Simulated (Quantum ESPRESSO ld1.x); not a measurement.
Results of a calculation; reference values are marked as such.
The run below uses ld1.x (Quantum ESPRESSO 7.5).

```
 &input
    atom='Np',
    iswitch=1,
    rel=0,
    lsd=1,
    dft='PZ',
    config='[Hg] 5f4 6p5 7s1 6d0 7p0',
    verbosity='high',
    prefix='ld1',
    max_out_wfc=37,
    file_charge='ld1.rho',
 /
```

Command: `OMP_NUM_THREADS=1 ld1.x < ld1.in > ld1.out`

Output (excerpt):

```
     Program LD1 v.7.5 starts

     --------------------------- All-electron run ----------------------------

     atomic number is 93.00
     dft =PZ   lsd =1 sic =0 latt =0  beta=0.20 tr2=1.0E-14
     Exchange-correlation= PZ
                           (   1   1   0   0   0   0   0)
     mesh =2019 r(mesh) = 100.62498 a.u. xmin = -7.00 dx = 0.00800
     1 Ry =  13.60569312 eV

     n l     nl                  e(Ry)          e(Ha)          e(eV)
     1 0     1S 1( 1.00)   -7548.678002031   -3774.339001015-102704.9963799
     2 0     2S 1( 1.00)   -1313.789991759    -656.894995880 -17875.0234559
     2 1     2P 1( 3.00)   -1271.911071741    -635.955535871 -17305.2317219
     3 0     3S 1( 1.00)    -333.687947275    -166.843973637  -4540.0558095
     3 1     3P 1( 3.00)    -313.092094499    -156.546047249  -4259.8349570
     4 0     4S 1( 1.00)     -86.030948224     -43.015474112  -1170.5106806
     4 1     4P 1( 3.00)     -76.494856305     -38.247428153  -1040.7655404
     3 2     3D 1( 5.00)    -274.489792491    -137.244896245  -3734.6238820
     5 0     5S 1( 1.00)     -20.435970630     -10.217985315   -278.0455451
     5 1     5P 1( 3.00)     -16.722699134      -8.361349567   -227.5239126
     4 2     4D 1( 5.00)     -58.674126776     -29.337063388   -798.3021632
     6 0     6S 1( 1.00)      -4.720335715      -2.360167857    -64.2234392
     5 2     5D 1( 5.00)     -10.221437827      -5.110718914   -139.0697464
     4 3     4F 1( 7.00)     -33.948812987     -16.974406494   -461.8971314
     5 3     5F 1( 4.00)      -2.886873696      -1.443436848    -39.2779176
     6 1     6P 1( 3.00)      -3.630462669      -1.815231335    -49.3949610
     7 0     7S 1( 1.00)      -1.628502973      -0.814251486    -22.1569117
     6 2     6D 1( 0.00)      -2.017700828      -1.008850414    -27.4522183
     7 1     7P 1( 0.00)      -1.323787513      -0.661893756    -18.0110467
     1 0     1S 2( 1.00)   -7548.674160509   -3774.337080254-102704.9441134
     2 0     2S 2( 1.00)   -1313.783686076    -656.891843038 -17874.9376627
     2 1     2P 2( 3.00)   -1271.905744223    -635.952872112 -17305.1592373
     3 0     3S 2( 1.00)    -333.645339249    -166.822669624  -4539.4760977
     3 1     3P 2( 3.00)    -313.052047968    -156.526023984  -4259.2900962
     4 0     4S 2( 1.00)     -86.004679343     -43.002339671  -1170.1532743
     4 1     4P 2( 3.00)     -76.467494335     -38.233747167  -1040.3932618
     3 2     3D 2( 5.00)    -274.458687288    -137.229343644  -3734.2006742
     5 0     5S 2( 1.00)     -20.279784385     -10.139892192   -275.9205229
     5 1     5P 2( 3.00)     -16.558500258      -8.279250129   -225.2898731
     4 2     4D 2( 5.00)     -58.643952838     -29.321976419   -797.8916258
     6 0     6S 2( 1.00)      -4.544699683      -2.272349842    -61.8337892
     5 2     5D 2( 5.00)     -10.040311585      -5.020155792   -136.6053983
     4 3     4F 2( 7.00)     -33.908841740     -16.954420870   -461.3532949
     5 3     5F 2( 0.00)      -2.690126332      -1.345063166    -36.6010333
     6 1     6P 2( 2.00)      -3.472826949      -1.736413475    -47.2502177
     7 0     7S 2( 0.00)      -1.534528292      -0.767264146    -20.8783210
     6 2     6D 2( 0.00)      -1.899339060      -0.949669530    -25.8418244
     7 1     7P 2( 0.00)      -1.238338148      -0.619169074    -16.8484488

     final scf error:  1.6E-15 reached in  26 iterations

     Etot =  -52646.535454 Ry,  -26323.267727 Ha, -716292.605382 eV
     Total magnetization:    6.00 Bohr mag.

     Ekin =   52632.272968 Ry,   26316.136484 Ha,  716098.554363 eV
     Encl = -124723.235626 Ry,  -62361.617813 Ha,-1696946.069235 eV
     Eh   =   20308.137879 Ry,   10154.068940 Ha,  276306.291885 eV
     Exc  =    -863.710675 Ry,    -431.855338 Ha,  -11751.382395 eV

     normalization and overlap integrals

     s(1S/1S) =  1.000000  <r> =   0.0163  <r2> =    0.0004  r(max) =   0.0108
     s(2S/2S) =  1.000000  <r> =   0.0680  <r2> =    0.0054  r(max) =   0.0586
     s(2P/2P) =  1.000000  <r> =   0.0574  <r2> =    0.0040  r(max) =   0.0450
     s(3S/3S) =  1.000000  <r> =   0.1693  <r2> =    0.0326  r(max) =   0.1581
     s(3P/3P) =  1.000000  <r> =   0.1605  <r2> =    0.0297  r(max) =   0.1483
     s(4S/4S) =  1.000000  <r> =   0.3609  <r2> =    0.1464  r(max) =   0.3435
     s(4P/4P) =  1.000000  <r> =   0.3601  <r2> =    0.1468  r(max) =   0.3408
     s(3D/3D) =  1.000000  <r> =   0.1390  <r2> =    0.0225  r(max) =   0.1148
     s(5S/5S) =  1.000000  <r> =   0.7431  <r2> =    0.6163  r(max) =   0.7057
     s(5P/5P) =  1.000000  <r> =   0.7742  <r2> =    0.6720  r(max) =   0.7286
     s(4D/4D) =  1.000000  <r> =   0.3558  <r2> =    0.1453  r(max) =   0.3274
     s(6S/6S) =  1.000000  <r> =   1.6173  <r2> =    2.9098  r(max) =   1.4969
     s(5D/5D) =  1.000000  <r> =   0.8594  <r2> =    0.8371  r(max) =   0.7830
     s(4F/4F) =  1.000000  <r> =   0.3418  <r2> =    0.1362  r(max) =   0.2768
     s(5F/5F) =  1.000000  <r> =   1.2059  <r2> =    1.7241  r(max) =   0.9641
     s(6P/6P) =  1.000000  <r> =   1.7869  <r2> =    3.5661  r(max) =   1.6216
     s(7S/7S) =  1.000000  <r> =   3.4598  <r2> =   13.2306  r(max) =   3.2785
     s(6D/6D) =  1.000000  <r> =   2.3370  <r2> =    6.1570  r(max) =   2.0450
     s(7P/7P) =  1.000000  <r> =   3.8854  <r2> =   16.7067  r(max) =   3.6966
     s(1S/1S) =  1.000000  <r> =   0.0163  <r2> =    0.0004  r(max) =   0.0108
     s(2S/2S) =  1.000000  <r> =   0.0680  <r2> =    0.0054  r(max) =   0.0586
     s(2P/2P) =  1.000000  <r> =   0.0574  <r2> =    0.0040  r(max) =   0.0450
     s(3S/3S) =  1.000000  <r> =   0.1693  <r2> =    0.0326  r(max) =   0.1581
     s(3P/3P) =  1.000000  <r> =   0.1605  <r2> =    0.0297  r(max) =   0.1483
     s(4S/4S) =  1.000000  <r> =   0.3609  <r2> =    0.1464  r(max) =   0.3435
     s(4P/4P) =  1.000000  <r> =   0.3600  <r2> =    0.1467  r(max) =   0.3408
     s(3D/3D) =  1.000000  <r> =   0.1390  <r2> =    0.0225  r(max) =   0.1148
     s(5S/5S) =  1.000000  <r> =   0.7418  <r2> =    0.6142  r(max) =   0.7057
     s(5P/5P) =  1.000000  <r> =   0.7727  <r2> =    0.6693  r(max) =   0.7228
     s(4D/4D) =  1.000000  <r> =   0.3557  <r2> =    0.1452  r(max) =   0.3274
     s(6S/6S) =  1.000000  <r> =   1.6295  <r2> =    2.9547  r(max) =   1.4969
     s(5D/5D) =  1.000000  <r> =   0.8572  <r2> =    0.8332  r(max) =   0.7768
     s(4F/4F) =  1.000000  <r> =   0.3417  <r2> =    0.1361  r(max) =   0.2768
     s(5F/5F) =  1.000000  <r> =   1.2137  <r2> =    1.7542  r(max) =   0.9564
     s(6P/6P) =  1.000000  <r> =   1.8049  <r2> =    3.6379  r(max) =   1.6346
     s(7S/7S) =  1.000000  <r> =   3.5118  <r2> =   13.6617  r(max) =   3.3049
     s(6D/6D) =  1.000000  <r> =   2.3700  <r2> =    6.3318  r(max) =   2.0614
     s(7P/7P) =  1.000000  <r> =   3.9832  <r2> =   17.5960  r(max) =   3.7562

     ------------------------ End of All-electron run ------------------------
```

Run on one thread of a shared host, so times are rough (Intel(R) Xeon(R) Processor @ 2.60GHz): 0.42 s of CPU time, 1 s wall, 26 iterations on 2019 mesh points.
